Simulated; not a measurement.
C₉H₂₁O₃STa⁺, that is TaS(OiPr)3 with one electron fewer, relaxed as a doublet with UKS PBE-D4/def2-SVP, starting from the PBE-D4/def2-SVP geometry of the neutral singlet. Force threshold 0.03 eV/Å.

In the def2 sets Ta takes a core potential; there is no spin–orbit coupling.

Start:

Cartesian coordinates in Å:
```
Ta -0.2376 -0.0841 -0.1810
S -1.1245 0.8449 1.6091
O -1.1386 0.5332 -1.7399
C -1.9886 1.5588 -2.2653
C -1.3650 2.9296 -2.0043
C -3.3913 1.4194 -1.6785
H -2.0301 1.3795 -3.3644
H -1.3021 3.1175 -0.9115
H -1.9746 3.7345 -2.4621
H -0.3427 2.9830 -2.4310
H -3.8043 0.4124 -1.8891
H -3.3616 1.5640 -0.5784
H -4.0753 2.1749 -2.1150
O -0.4070 -1.9739 -0.0408
C -0.6121 -3.0676 0.8575
C 0.4466 -3.0384 1.9580
C -0.6067 -4.3617 0.0498
H -1.6164 -2.9274 1.3213
H 1.4611 -3.1550 1.5231
H 0.2824 -3.8597 2.6845
H 0.4049 -2.0763 2.5080
H -1.3745 -4.3272 -0.7477
H 0.3831 -4.5160 -0.4264
H -0.8203 -5.2311 0.7037
O 1.5971 0.4078 -0.2581
C 2.6525 1.1359 0.3789
C 2.9058 0.5636 1.7716
C 2.3119 2.6242 0.3967
H 3.5546 0.9734 -0.2543
H 2.0077 0.7008 2.4091
H 3.7625 1.0734 2.2565
H 3.1337 -0.5196 1.7137
H 2.1239 2.9946 -0.6309
H 1.4010 2.7995 1.0059
H 3.1446 3.2132 0.8313
```

```tsv
step	energy (eV)	largest force component (eV/Å)	SCF passes
1	-28164.9469	2.088	65
2	-28165.1979	0.924	46
3	-28165.3017	0.466	38
4	-28165.3338	0.133	32
5	-28165.3583	0.252	38
6	-28165.3785	0.205	31
7	-28165.4024	0.147	37
8	-28165.4116	0.183	31
9	-28165.4211	0.115	30
10	-28165.4241	0.064	32
11	-28165.4294	0.043	31
12	-28165.4323	0.075	33
13	-28165.4342	0.045	31
14	-28165.4363	0.037	32
15	-28165.4382	0.073	33
16	-28165.4393	0.089	33
17	-28165.4408	0.154	37
18	-28165.4439	0.140	31
19	-28165.4482	0.123	34
20	-28165.4508	0.056	35
21	-28165.4518	0.031	32
22	-28165.4523	0.026	32
```

Force components are those of the run's own axes.

End:

```xyz
35

Ta   -0.564    0.103    0.520
S    -1.649    1.147    2.307
O    -1.351    0.611   -1.074
C    -2.058    1.259   -2.166
C    -1.334    2.551   -2.513
C    -3.512    1.444   -1.759
H    -1.987    0.542   -3.013
H    -1.377    3.266   -1.667
H    -1.818    3.028   -3.388
H    -0.275    2.361   -2.774
H    -3.982    0.476   -1.496
H    -3.598    2.132   -0.893
H    -4.083    1.880   -2.602
O    -0.811   -1.708    0.858
C    -0.683   -3.143    0.990
C     0.504   -3.459    1.887
C    -0.614   -3.762   -0.401
H    -1.630   -3.453    1.486
H     1.456   -3.144    1.410
H     0.560   -4.550    2.067
H     0.408   -2.956    2.869
H    -1.494   -3.479   -1.011
H     0.311   -3.446   -0.926
H    -0.598   -4.866   -0.315
O     1.175    0.728    0.616
C     2.542    1.204    0.655
C     3.191    0.711    1.940
C     2.530    2.717    0.486
H     3.034    0.732   -0.225
H     2.690    1.148    2.827
H     4.256    1.014    1.959
H     3.150   -0.394    2.012
H     2.026    3.012   -0.455
H     2.016    3.203    1.340
H     3.570    3.095    0.449
```

By distances, no bond broke or formed. The bond that changes most is Ta1–S2, from 2.20 to 2.34 Å (atoms count from 1).

No frequencies were taken in this run, so the end may be a saddle point.

Run time 93 s (2 threads of AMD EPYC 7R13 on a shared host and a share (18 GiB) of an NVIDIA H100 80GB HBM3), peak host memory 1 GiB.
